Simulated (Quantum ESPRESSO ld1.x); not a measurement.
Species: Pu71+. Configuration: [Ar] 3d5.

Method: Dirac Kohn-Sham, relativistic LDA (MacDonald-Vosko exchange, VWN5 correlation), spin-unpolarised, spherical densities, point nucleus; open shells fill j = l - 1/2 first; computed with ld1.x of Quantum ESPRESSO 7.5.

Energy parts (Ry):
| part | energy |
|---|---|
| total | -48282.41 |
| kinetic | 61859.98 |
| electron-nucleus | -115436.40 |
| Hartree | 5708.85 |
| exchange-correlation | -414.85 |

Orbitals (lengths in bohr, moments of r in powers of bohr):
\begin{tabular}{lrrrrr}
orbital & occ. & eigenvalue (Ry) & <1/r> & <r^2> & <r^4> \\ \hline
1s1/2 & 2 & -9306.9445 & 127.3 & 0.0002481 & 1.771e-07 \\
2s1/2 & 2 & -2071.6222 & 32.48 & 0.003606 & 0.00002321 \\
2p1/2 & 2 & -2015.8164 & 32.28 & 0.002474 & 0.00001318 \\
2p3/2 & 4 & -1704.3153 & 23.41 & 0.003605 & 0.00002537 \\
3s1/2 & 2 & -783.8660 & 12.32 & 0.02176 & 0.0007084 \\
3p1/2 & 2 & -761.2219 & 12.20 & 0.01932 & 0.0005853 \\
3p3/2 & 4 & -681.6102 & 9.808 & 0.02433 & 0.0009059 \\
3d3/2 & 4 & -650.3535 & 9.675 & 0.01774 & 0.0005325 \\
3d5/2 & 1 & -633.5957 & 9.202 & 0.01904 & 0.0006027 \\
4s1/2 & 0 & -403.2517 & 6.197 & 0.07916 & 0.008684 \\
4p1/2 & 0 & -393.4020 & 6.124 & 0.07575 & 0.008098 \\
4p3/2 & 0 & -363.3428 & 5.229 & 0.08921 & 0.01113 \\
\end{tabular}

The highest occupied level is 3d5/2 at -8620.5 eV. Summed over all electrons, <r^2> = 0.2966 bohr^2, which gives a Langevin (diamagnetic) susceptibility term of -0.235 x 10^-6 cm^3/mol.

The calculation behind this took 0.76 s on one thread (processor not recorded).
